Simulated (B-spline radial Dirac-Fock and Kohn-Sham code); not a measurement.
The computed values come from a B-spline atomic structure program: multi-electron Dirac-Fock with separately optimised hole states, Breit and Lamb-shift corrections added in first order. Free neutral atoms.

Q: Order these X-ray lines by photon energy, lowest first.
A. Ra Lβ15
B. Pb Lα2
C. Md Lℓ
D. Pm Lγ4
E. Re Lβ15
F. Ra Lα1

A: D (7412.0 eV), E (10259.0 eV), B (10448.0 eV), F (12336.8 eV), C (13909.0 eV), A (14803.1 eV).
